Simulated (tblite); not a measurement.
Parent: `[N:1]#[C:2][C:3]1=[CH:4][SiH2:5][C@@H:6]1[F:7]`, C4H4FNSi.

The geometries are computed with GFN2-xTB (gas phase). One conformer each, not checked by frequencies here.

```csv
coordinate of the parent,value
N1≡C2,1.148 Å
C2–C3,1.402 Å
C3=C4,1.347 Å
C4–Si5,1.895 Å
Si5–C6,1.953 Å
C6–F7,1.381 Å
C3–C6,1.517 Å
N1–C2–C3,179.1°
C2–C3–C4,130.0°
C2–C3–C6,125.2°
C4–C3–C6,104.8°
C3–C4–Si5,95.2°
C4–Si5–C6,72.4°
Si5–C6–F7,116.4°
C3–C6–Si5,87.6°
C3–C6–F7,113.2°
```

Question: How does the shared frame change in `[N:1]#[C:2][C:3]1=[CH:4][SiH2:5][C@:6]1([F:7])[CH2:8][NH2:9]` with Si5–C6–C8–N9 -34°, C6–C8–N9–H 165° and -75°, C5H7FN2Si? Atoms pair as N1 = N1, C2 = C2, C3 = C3, C4 = C4, Si5 = Si5, C6 = C6, F7 = F7 (parent first).

Answer: 
| parent | relative | value in the relative | change |
| --- | --- | --- | --- |
| N1≡C2 | N1≡C2 | 1.149 Å | +0.001 |
| C2–C3 | C2–C3 | 1.401 Å | -0.001 |
| C3=C4 | C3=C4 | 1.346 Å | -0.001 |
| C4–Si5 | C4–Si5 | 1.895 Å | 0.000 |
| Si5–C6 | Si5–C6 | 1.953 Å | 0.000 |
| C6–F7 | C6–F7 | 1.388 Å | +0.007 |
| C3–C6 | C3–C6 | 1.517 Å | 0.000 |
| N1–C2–C3 | N1–C2–C3 | 177.8° | -1.3 |
| C2–C3–C4 | C2–C3–C4 | 130.5° | +0.5 |
| C2–C3–C6 | C2–C3–C6 | 124.8° | -0.4 |
| C4–C3–C6 | C4–C3–C6 | 104.6° | -0.2 |
| C3–C4–Si5 | C3–C4–Si5 | 95.3° | +0.1 |
| C4–Si5–C6 | C4–Si5–C6 | 72.2° | -0.2 |
| Si5–C6–F7 | Si5–C6–F7 | 118.5° | +2.1 |
| C3–C6–Si5 | C3–C6–Si5 | 87.7° | +0.1 |
| C3–C6–F7 | C3–C6–F7 | 112.8° | -0.4 |

Of the parent's bonds, C6–F7 changes most (+0.007 Å). Bonds of the relative outside the shared frame: C6–C8 1.522, C8–N9 1.453 Å. Point group C1 → C1.

Question: How does the shared frame change in `[N:1]#[C:2][C:3]1=[CH:4][SiH2:5][C@:6]1([F:7])[CH2:8][SiH3:9]` with Si5–C6–C8–Si9 78°, C5H8FNSi2? Atoms pair as N1 = N1, C2 = C2, C3 = C3, C4 = C4, Si5 = Si5, C6 = C6, F7 = F7 (parent first).

Answer: 
```csv
parent,relative,value in the relative,change
N1≡C2,N1≡C2,1.148 Å,0.000
C2–C3,C2–C3,1.401 Å,-0.001
C3=C4,C3=C4,1.347 Å,0.000
C4–Si5,C4–Si5,1.894 Å,-0.001
Si5–C6,Si5–C6,1.954 Å,+0.001
C6–F7,C6–F7,1.399 Å,+0.018
C3–C6,C3–C6,1.524 Å,+0.007
N1–C2–C3,N1–C2–C3,178.1°,-1.0
C2–C3–C4,C2–C3–C4,130.4°,+0.4
C2–C3–C6,C2–C3–C6,124.8°,-0.4
C4–C3–C6,C4–C3–C6,104.7°,-0.1
C3–C4–Si5,C3–C4–Si5,95.3°,+0.1
C4–Si5–C6,C4–Si5–C6,72.5°,+0.1
Si5–C6–F7,Si5–C6–F7,113.5°,-2.9
C3–C6–Si5,C3–C6–Si5,87.4°,-0.2
C3–C6–F7,C3–C6–F7,110.4°,-2.8
```

Of the parent's bonds, C6–F7 changes most (+0.018 Å). Bonds of the relative outside the shared frame: C6–C8 1.514, C8–Si9 1.907 Å. Point group C1 → C1.

Question: How does the shared frame change in `[CH3:1][CH:2]([CH3:3])[C@:4]1([F:5])[SiH2:6][CH:7]=[C:8]1[C:9]#[N:10]` with C1–C2–C4–F5 67°, C7H10FNSi? Atoms pair as N1 = N10, C2 = C9, C3 = C8, C4 = C7, Si5 = Si6, C6 = C4, F7 = F5 (parent first).

Answer: 
| parent | relative | value in the relative | change |
| --- | --- | --- | --- |
| N1≡C2 | N10≡C9 | 1.148 Å | 0.000 |
| C2–C3 | C9–C8 | 1.401 Å | -0.001 |
| C3=C4 | C8=C7 | 1.346 Å | -0.001 |
| C4–Si5 | C7–Si6 | 1.894 Å | -0.001 |
| Si5–C6 | Si6–C4 | 1.956 Å | +0.003 |
| C6–F7 | C4–F5 | 1.399 Å | +0.018 |
| C3–C6 | C8–C4 | 1.522 Å | +0.005 |
| N1–C2–C3 | N10–C9–C8 | 178.4° | -0.7 |
| C2–C3–C4 | C9–C8–C7 | 130.2° | +0.2 |
| C2–C3–C6 | C9–C8–C4 | 125.0° | -0.2 |
| C4–C3–C6 | C7–C8–C4 | 104.8° | 0.0 |
| C3–C4–Si5 | C8–C7–Si6 | 95.4° | +0.2 |
| C4–Si5–C6 | C7–Si6–C4 | 72.4° | 0.0 |
| Si5–C6–F7 | Si6–C4–F5 | 111.8° | -4.6 |
| C3–C6–Si5 | C8–C4–Si6 | 87.4° | -0.2 |
| C3–C6–F7 | C8–C4–F5 | 109.8° | -3.4 |

Of the parent's bonds, C6–F7 changes most (+0.018 Å). Bonds of the relative outside the shared frame: C1–C2 1.527, C2–C3 1.525, C2–C4 1.525 Å. Point group C1 → C1.

Question: How does the shared frame change in `[CH2:1]=[CH:2][CH2:3][C@:4]1([F:5])[SiH2:6][CH:7]=[C:8]1[C:9]#[N:10]` with C1–C2–C3–C4 110°, C2–C3–C4–F5 67°, C7H8FNSi? Atoms pair as N1 = N10, C2 = C9, C3 = C8, C4 = C7, Si5 = Si6, C6 = C4, F7 = F5 (parent first).

Answer: 
| parent | relative | value in the relative | change |
| --- | --- | --- | --- |
| N1≡C2 | N10≡C9 | 1.148 Å | 0.000 |
| C2–C3 | C9–C8 | 1.401 Å | -0.001 |
| C3=C4 | C8=C7 | 1.347 Å | 0.000 |
| C4–Si5 | C7–Si6 | 1.896 Å | +0.001 |
| Si5–C6 | Si6–C4 | 1.955 Å | +0.002 |
| C6–F7 | C4–F5 | 1.393 Å | +0.012 |
| C3–C6 | C8–C4 | 1.522 Å | +0.005 |
| N1–C2–C3 | N10–C9–C8 | 178.4° | -0.7 |
| C2–C3–C4 | C9–C8–C7 | 130.5° | +0.5 |
| C2–C3–C6 | C9–C8–C4 | 124.9° | -0.3 |
| C4–C3–C6 | C7–C8–C4 | 104.7° | -0.1 |
| C3–C4–Si5 | C8–C7–Si6 | 95.4° | +0.2 |
| C4–Si5–C6 | C7–Si6–C4 | 72.3° | -0.1 |
| Si5–C6–F7 | Si6–C4–F5 | 114.4° | -2.0 |
| C3–C6–Si5 | C8–C4–Si6 | 87.6° | 0.0 |
| C3–C6–F7 | C8–C4–F5 | 110.9° | -2.3 |

Of the parent's bonds, C6–F7 changes most (+0.012 Å). Bonds of the relative outside the shared frame: C1=C2 1.320, C2–C3 1.495, C3–C4 1.526 Å. Point group C1 → C1.

Question: How does the shared frame change in `[CH:1]#[C:2][C@:3]1([F:4])[SiH2:5][CH:6]=[C:7]1[C:8]#[N:9]`, C6H4FNSi? Atoms pair as N1 = N9, C2 = C8, C3 = C7, C4 = C6, Si5 = Si5, C6 = C3, F7 = F4 (parent first).

Answer: 
```
   parent   relative  value in the relative  change
    N1≡C2      N9≡C8                1.148 Å   0.000
    C2–C3      C8–C7                1.401 Å  -0.001
    C3=C4      C7=C6                1.346 Å  -0.001
   C4–Si5     C6–Si5                1.893 Å  -0.002
   Si5–C6     Si5–C3                1.971 Å  +0.018
    C6–F7      C3–F4                1.395 Å  +0.014
    C3–C6      C7–C3                1.526 Å  +0.009
 N1–C2–C3   N9–C8–C7                 179.1°     0.0
 C2–C3–C4   C8–C7–C6                 130.4°    +0.4
 C2–C3–C6   C8–C7–C3                 124.7°    -0.5
 C4–C3–C6   C6–C7–C3                 104.9°    +0.1
C3–C4–Si5  C7–C6–Si5                  95.7°    +0.5
C4–Si5–C6  C6–Si5–C3                  72.3°    -0.1
Si5–C6–F7  Si5–C3–F4                 113.9°    -2.5
C3–C6–Si5  C7–C3–Si5                  87.1°    -0.5
 C3–C6–F7   C7–C3–F4                 111.7°    -1.5
```

Of the parent's bonds, Si5–C6 changes most (+0.018 Å). Bonds of the relative outside the shared frame: C1≡C2 1.198, C2–C3 1.436 Å. Point group C1 → C1.

Cost: 6 timed runs behind this (GFN2-xTB geometry optimisation; inputs of 11 to 20 atoms) took 0.18 to 0.82 s of wall time each (median 0.48 s), on one thread of Arm Neoverse V1 or Arm Neoverse V2. The hosts were shared, so the times are rough.
